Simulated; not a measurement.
Q: Numerical settings for neutral polonium, [Hg] 6p4. Calculated with a radial shooting solver on a logarithmic mesh with Libxc functionals: scalar-relativistic Kohn-Sham, r2SCAN, spin-unpolarised, spherical densities, finite nucleus; meta-GGA in the generalised Kohn-Sham scheme; Fermi nuclear charge, rms radius 5.5628 fm. The defaults (mesh step 0.008 in ln r, mesh end at 40 bohr or more with all orbitals vanishing there, Anderson mixing 0.5 over 9 steps, residual threshold near 1e-9 with the energy settled to 1e-9 hartree or 1e-11 of itself, here a cap of 70 iterations) give E = -22188.069 hartree and 6p at -5.819 eV in 12 iterations. Run on one thread of a shared host, so times are rough (Arm Neoverse V2): 0.14 s of CPU time, 0.14 s wall, 12 iterations on 2440 mesh points. One setting is changed at a time: mesh step in ln r 0.05; mesh step in ln r 0.012; mesh step in ln r 0.005; residual threshold 1e-13; residual threshold 1e-05; mixing 1.5; linear mixing, mixing 0.05; linear mixing, mixing 0.5; mixing history 3; iteration cap 8. Which runs fail to converge, and which converge to a wrong energy?

A: Not converged within the cap: linear mixing, mixing 0.05; iteration cap 8. Settings that end as converged yet miss the energy by more than 1 mhartree: mesh step in ln r 0.05 (+0.00613 hartree).
